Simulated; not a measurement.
Ionisation ladder of boron, from B I to B V. Each ion is in the ground configuration listed by NIST, and IE = E(next ion) - E(this ion), with E = 0 for the bare nucleus. Method: non-relativistic Kohn-Sham, PBE, spin-polarised, spherical densities, point nucleus; open shells are filled with parallel spins first; computed with a radial shooting solver on a logarithmic mesh with Libxc functionals.

species,configuration,"IE, Delta-SCF (eV)",<r> HOMO (bohr),"IE, NIST (eV)",kind,error (eV)
B I,[He] 2s2 2p1,8.489,2.25,8.298,exp.,+0.190
B II,[He] 2s2,24.606,1.78,25.155,exp.,-0.549
B III,[He] 2s1,38.292,1.62,37.931,exp.,+0.361
B IV,[He],258.72,0.327,259.37,theory,-0.7
B V,1s1,339.44,0.302,340.23,theory,-0.8

Reference values: NIST Atomic Spectra Database (exp. = measured, semi-emp. = semi-empirical, theory = theoretical value adopted there). The ionisation energy per charge of the ion left behind rises most, in proportion, at B IV ([He]), from 12.764 to 64.680 eV. Against the entries that are not theoretical the mean signed error is +0.4 % and the largest +2.3 %. Open shells are spherical and high-spin; term and fine-structure splittings are not resolved.

Cost: 5 timed runs behind this took 0.04 to 4 s of wall time each (median 0.05 s), on one thread (processor not recorded).
